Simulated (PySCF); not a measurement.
The aim was a calculation of C2Cl4 (SMILES ClC(Cl)=C(Cl)Cl), singlet, geometry from GFN2-xTB with PySCF with HF/6-31G, IEF-PCM(water).

Input for PySCF:
```python
from pyscf import gto, scf, solvent

mol = gto.M(
    atom='''
C     0.003052    0.002625    0.669260
C    -0.003052   -0.002625   -0.669260
Cl    0.002984    1.458141    1.570610
Cl    0.011395   -1.445778    1.581959
Cl   -0.002984   -1.458141   -1.570610
Cl   -0.011395    1.445778   -1.581959
''',
    basis='6-31g',
    charge=0,
    spin=0,
    verbose=4,
)

mf = scf.RHF(mol)
mf.PCM()
mf.kernel()
```

What the program printed (banner, timings and long lists left out):

```
PySCF version 2.14.0

[INPUT] verbose = 4
[INPUT] num. atoms = 6
[INPUT] num. electrons = 80
[INPUT] charge = 0
[INPUT] spin (= nelec alpha-beta = 2S) = 0
[INPUT] symmetry False subgroup None
[INPUT] Mole.unit = angstrom
[INPUT] Symbol           X                Y                Z      unit          X                Y                Z       unit  Magmom
[INPUT]  1 C      0.003052000000   0.002625000000   0.669260000000 AA    0.005767444132   0.004960531077   1.264718106126 Bohr   0.0
[INPUT]  2 C     -0.003052000000  -0.002625000000  -0.669260000000 AA   -0.005767444132  -0.004960531077  -1.264718106126 Bohr   0.0
[INPUT]  3 Cl     0.002984000000   1.458141000000   1.570610000000 AA    0.005638942756   2.755487140999   2.968022748503 Bohr   0.0
[INPUT]  4 Cl     0.011395000000  -1.445778000000   1.581959000000 AA    0.021533429189  -2.732124456921   2.989469250291 Bohr   0.0
[INPUT]  5 Cl    -0.002984000000  -1.458141000000  -1.570610000000 AA   -0.005638942756  -2.755487140999  -2.968022748503 Bohr   0.0
[INPUT]  6 Cl    -0.011395000000   1.445778000000  -1.581959000000 AA   -0.021533429189   2.732124456921  -2.989469250291 Bohr   0.0

nuclear repulsion = 494.787950065737
number of shells = 38
number of NR pGTOs = 228
number of NR cGTOs = 70
basis = 6-31g
ecp = {}

******** <class 'pyscf.scf.hf.RHF'> ********
method = RHF
initial guess = minao
damping factor = 0
level_shift factor = 0
DIIS = <class 'pyscf.scf.diis.CDIIS'>
diis_start_cycle = 1
diis_space = 8
diis_damp = 0
SCF conv_tol = 1e-09
SCF conv_tol_grad = None
SCF max_cycles = 50
direct_scf = True
direct_scf_tol = 1e-13
Set gradient conv threshold to 3.16228e-05
Initial guess from minao.
init E= -1914.93690779879
  HOMO = -0.180600006251379  LUMO = 0.0681193324561025  gap/eV = 6.76800
cycle= 1 E= -1913.28656980141  delta_E= 1.65  |g|= 0.705  |ddm|= 3.18
  HOMO = -0.46016749726285  LUMO = -0.0659239139019066  gap/eV = 10.72791
cycle= 2 E= -1913.38853669186  delta_E= -0.102  |g|= 0.505  |ddm|= 2.65
  HOMO = -0.385156974236138  LUMO = 0.0875028316070154  gap/eV = 12.86173
cycle= 3 E= -1913.45902042929  delta_E= -0.0705  |g|= 0.0437  |ddm|= 1.14
  HOMO = -0.376709154188652  LUMO = 0.102170310497533  gap/eV = 13.03097
cycle= 4 E= -1913.4604082685  delta_E= -0.00139  |g|= 0.0112  |ddm|= 0.233
  HOMO = -0.378794683896663  LUMO = 0.101319626742513  gap/eV = 13.06458
cycle= 5 E= -1913.46051218709  delta_E= -0.000104  |g|= 0.00274  |ddm|= 0.0568
  HOMO = -0.378462479293255  LUMO = 0.101988096689733  gap/eV = 13.07373
cycle= 6 E= -1913.46051894182  delta_E= -6.75e-06  |g|= 0.000475  |ddm|= 0.0125
  HOMO = -0.378406209937225  LUMO = 0.102177154150083  gap/eV = 13.07734
cycle= 7 E= -1913.46051913174  delta_E= -1.9e-07  |g|= 6.13e-05  |ddm|= 0.00152
  HOMO = -0.378415549870574  LUMO = 0.102172213750597  gap/eV = 13.07746
cycle= 8 E= -1913.46051913443  delta_E= -2.69e-09  |g|= 6.68e-06  |ddm|= 0.000223
  HOMO = -0.378416331185567  LUMO = 0.102172719948213  gap/eV = 13.07749
cycle= 9 E= -1913.46051913446  delta_E= -3.09e-11  |g|= 9.22e-07  |ddm|= 2.79e-05
  HOMO = -0.378416402288642  LUMO = 0.102172708329776  gap/eV = 13.07750
Extra cycle  E= -1913.46051913446  delta_E= 4.55e-12  |g|= 3.22e-07  |ddm|= 2.38e-06
converged SCF energy = -1913.46051913446
```

### Question
Why isn't this the intended calculation, and what should change?

### Answer
mf.PCM() returns a new object, which wasn't kept. The run ends without an error, but with the wrong result: -1913.46052 Eh against -1913.46284 Eh for the correct input (1.45 kcal/mol). Mend: mf = mf.PCM().
```diff
 mf = scf.RHF(mol)
-mf.PCM()
+mf = mf.PCM()
+mf.with_solvent.method = 'IEF-PCM'
+mf.with_solvent.eps = 78.3553
 mf.kernel()
```
